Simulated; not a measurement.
Question: Charge is removed step by step from the 4p down level of neutral cadmium, starting from [Ar] 3d10 4s2 4p(up 3, down 3) 4d10 5s2. All-electron calculation, non-relativistic Kohn-Sham, TPSS, spin-polarised, spherical densities, point nucleus; meta-GGA in the generalised Kohn-Sham scheme; relativity is left out, which matters for an element this heavy. Program: a radial shooting solver on a logarithmic mesh with Libxc functionals. At the starting occupation the eigenvalue is -65.705 eV. Estimate the energy to remove one whole electron from this level, the eigenvalue at the end, and how far E(n) bends from a straight line.

Answer: Delta-SCF 72.653 eV; final eigenvalue -79.968 eV; the deviation from the straight line is -1.786 eV at 0.5 electron removed, the largest on the grid computed. Slater's transition state (half an electron removed) gives 72.561 eV. Integrating minus the eigenvalue over the occupation (Janak's theorem) gives 72.653 eV. The mean slope of the eigenvalue, de/dn, is 14.3 eV per electron.

Cost: 9 timed runs behind this took 0.17 to 0.18 s of wall time each (median 0.17 s), on one thread (processor not recorded).
